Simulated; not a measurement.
Reactions of C2H4ClNSi, SMILES `NC1=C[SiH]1Cl`.

Computed with an electronic-structure code on PBE0-D4/def2-TZVP structures; ΔE is electronic, products minus reactants. CCSD(T)/CBS is the MP2 limit (def2-TZVPP, def2-QZVPP) plus CCSD(T) − MP2 in def2-TZVPP, frozen cores. This one scheme is used for every species, atoms too. Functionals use def2-TZVPP. B3LYP here is the variant with VWN-RPA as its local correlation; programs differ in this. No spin–orbit coupling; open shells (•) take unrestricted orbitals. Spin–orbit coupling would lower the free atoms: a little for C, Cl, Si. One conformer a species, not always the lowest. Close contacts that the SMILES don't draw, and that count in the energies: Cl···B 2.39 Å in `CBC(F)Cl`.

```
                                                               reaction  B2PLYP (kcal/mol)  B3LYP-D4 (kcal/mol)  MP2/CBS(def2) (kcal/mol)  CCSD(T)/CBS(def2) (kcal/mol)
                     `NC1=C[SiH]1Cl` + SiH₄ → `NC1=C[SiH]1[SiH3]` + HCl               26.3                 25.2                      27.2                          25.0
`NC1=C[SiH]1Cl` + `C=C[Si](N)(N)O` → `NC1=C[SiH]1N` + `C=C[Si](N)(O)Cl`                0.4                  0.5                       0.1                           0.4
                            `NC1=C[SiH]1Cl` + H₂ → `Cl[SiH]1C=C1` + NH₃               -9.2                 -7.1                      -9.0                         -10.7
                                     `NC1=C[SiH]1Cl` → `N=C1[SiH2]C1Cl`               53.6                 52.4                      56.9                          53.5
                                      `NC1=C[SiH]1Cl` → `C=C=N[SiH2]Cl`              -22.7                -23.4                     -17.9                         -19.4
                           `NC1=C[SiH]1Cl` + NH₃ → `NC1=C[SiH]1N` + HCl               10.5                 10.7                      11.2                          10.5
                                      `NC1=C[SiH]1Cl` → `C=C1N[SiH]1Cl`               -0.9                 -1.1                      -0.1                          -0.8
                 `NC1=C[SiH]1Cl` + `CBCF` → `NC1=C[SiH2]1` + `CBC(F)Cl`               37.0                 36.5                      38.1                          36.9
                          `NC1=C[SiH]1Cl` + H₂O → `OC1=C[SiH]1Cl` + NH₃                7.3                  7.7                       9.3                           7.9
                         `NC1=C[SiH]1Cl` → 2 C• + Cl• + 4 H• + N• + Si•              802.6                811.9                     831.8                         810.0
```

Largest T1 diagnostic: 0.014, for `NC1=C[SiH]1[SiH3]`.

Wall-clock times of runs on species here (2 to 14 atoms): CCSD(T)/def2-QZVPP single point (5 runs), 0.15 to 12 s each on 2 threads; B3LYP-D4/def2-TZVPP single point (18 runs), 0.1 to 6.5 s each on 2 to 4 threads, plus one NVIDIA H100 GPU for 2 of the runs; PBE0-D4/def2-TZVP relaxation (18 runs), 0.15 to 42 s each on 2 to 4 threads, plus one NVIDIA H100 GPU for 2 of the runs; CCSD(T)/def2-TZVPP single point (18 runs), 0.1 s to 2.6 min each on 2 to 4 threads, plus one NVIDIA H100 GPU for 2 of the runs. They ran on various AMD EPYC, Arm Neoverse and Intel Xeon processors (where recorded). Some hosts and some GPUs were shared, so the times are rough. The program was a development build.
